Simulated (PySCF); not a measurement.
Intended: C$_{4}$H$_{10}$S, charge -1, doublet, at the geometry of the source list (a state made from the parent by changing its charge; the spin is typed, not shown lowest) (in this run its highest filled SCF level lies above zero, so its values depend strongly on the basis, on diffuse functions most of all), CCSD/STO-3G (PySCF).

Input for PySCF:
```python
from pyscf import gto, scf, cc

mol = gto.M(
    atom='''
C     2.56440000   -0.11540000    0.11420000
C     1.11170000    0.17840000   -0.20530000
S     0.05090000   -0.28100000    1.21340000
C    -1.54800000    0.38980000    0.64800000
C    -2.16230000   -0.41070000   -0.48500000
H     2.88150000    0.44890000    0.98760000
H     3.19280000    0.15800000   -0.73070000
H     2.69680000   -1.17380000    0.32360000
H     0.95740000    1.24240000   -0.39360000
H     0.78340000   -0.39760000   -1.07100000
H    -1.38760000    1.43110000    0.36450000
H    -2.18300000    0.35660000    1.53280000
H    -2.26390000   -1.45350000   -0.19480000
H    -1.54650000   -0.35710000   -1.37980000
H    -3.14760000   -0.01590000   -0.72410000
''',
    basis='sto-3g',
    charge=0,
    spin=1,
    verbose=4,
)

mf = scf.UHF(mol)
mf.kernel()

mycc = cc.CCSD(mf)
mycc.kernel()
print('E(CCSD) = %.10f' % mycc.e_tot)
mf.analyze()
```

Output, abridged:

```
Traceback (most recent call last):
  File "input.py", line 3, in <module>
  File "site-packages/pyscf/gto/mole.py", line 119, in M
  File "site-packages/pyscf/gto/mole.py", line 2604, in build
  File "site-packages/pyscf/gto/mole.py", line 2392, in nelec
RuntimeError: Electron number 50 and spin 1 are not consistent
Note mol.spin = 2S = Nalpha - Nbeta, not 2S+1
```

Question: Why isn't this the intended calculation, and what should change?

Answer: The charge was typed as 0. The program stops before any SCF cycle: `RuntimeError: Electron number 50 and spin 1 are not consistent`. Mend: charge=-1.
```diff
     basis='sto-3g',
-    charge=0,
+    charge=-1,
     spin=1,
```
The mended run converges to -548.52222 Eh.
